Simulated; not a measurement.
Harmonic frequencies (cm⁻¹) at PBE0-D4/def2-TZVP from the program: 30, 231, 286, 405, 506, 841, 861, 1048, 1308, 1364, 1442, 1454, 3050, 3119, 3145.

Q: Which molecule is it?
A. `FCBI`
B. `CB(F)I`
C. `FC(F)(F)B(Cl)Cl`
D. `FBO[SiH3]`

A: B.

Wall times of runs on species here: PBE0-D4/def2-TZVP vibrational analysis (4 runs), 85 s to 2.5 min each. They ran on 2 to 4 threads of various AMD EPYC and Arm Neoverse processors (where recorded). Some shared hosts; development build.
